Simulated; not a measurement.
Rg, configuration [Rn] 5f14 6d10 7s1 (a chosen configuration; the ground configuration is not known).

Method: scalar-relativistic Kohn-Sham, PBE, spin-polarised, spherical densities, point nucleus; open shells are filled with parallel spins first (spin-orbit coupling, left out, can overturn this in heavy ions); computed with a radial shooting solver on a logarithmic mesh with Libxc functionals.

Energy parts (eV):
| part | energy |
|---|---|
| total | -1249657.03 |
| kinetic | 1671077.80 |
| electron-nucleus | -3348178.05 |
| Hartree | 445756.29 |
| exchange-correlation | -18313.07 |

Orbitals (lengths in bohr, moments of r in powers of bohr):
orbital  occ.  eigenvalue (eV)      <r^4>
1s up       1        -188950.9  6.430e-08
1s down     1        -188950.8  6.430e-08
2s up       1        -38301.35  7.886e-06
2s down     1        -38301.34  7.886e-06
2p up       3        -28724.46  9.648e-06
2p down     3        -28724.46  9.648e-06
3s up       1        -10225.07  0.0002819
3s down     1        -10225.07  0.0002819
3p up       3        -7672.863  0.0004214
3p down     3        -7672.856  0.0004214
3d up       5        -6141.103  0.0003396
3d down     5        -6141.097  0.0003396
4s up       1        -2898.461   0.005285
4s down     1        -2898.451   0.005285
4p up       3        -2074.943   0.008661
4p down     3        -2074.931   0.008661
4d up       5        -1491.973    0.01055
4d down     5        -1491.961    0.01055
4f up       7        -946.5144   0.009664
4f down     7        -946.5027   0.009664
5s up       1        -739.3766    0.07724
5s down     1        -739.3634    0.07724
5p up       3        -467.1678     0.1430
5p down     3        -467.1513     0.1430
5d up       5        -256.1568     0.2480
5d down     5        -256.1320     0.2480
6s up       1        -127.3843      1.400
6s down     1        -127.3576      1.399
5f up       7         -62.9975     0.6576
5f down     7         -62.9675     0.6563
6p up       3         -56.0611      3.836
6p down     3         -55.9862      3.798
7s up       1          -8.7717      88.14
7s down     0          -8.1461      91.57
6d up       5          -6.5089      33.41
6d down     5          -6.1185      32.80

The highest occupied level is 6d down at -6.119 eV. The configuration is held as typed, so some empty levels lie below it. Spin moment in Bohr magnetons: 1.

Time and hardware: the run behind this needed 0.59 s of wall time on one thread (processor not recorded).
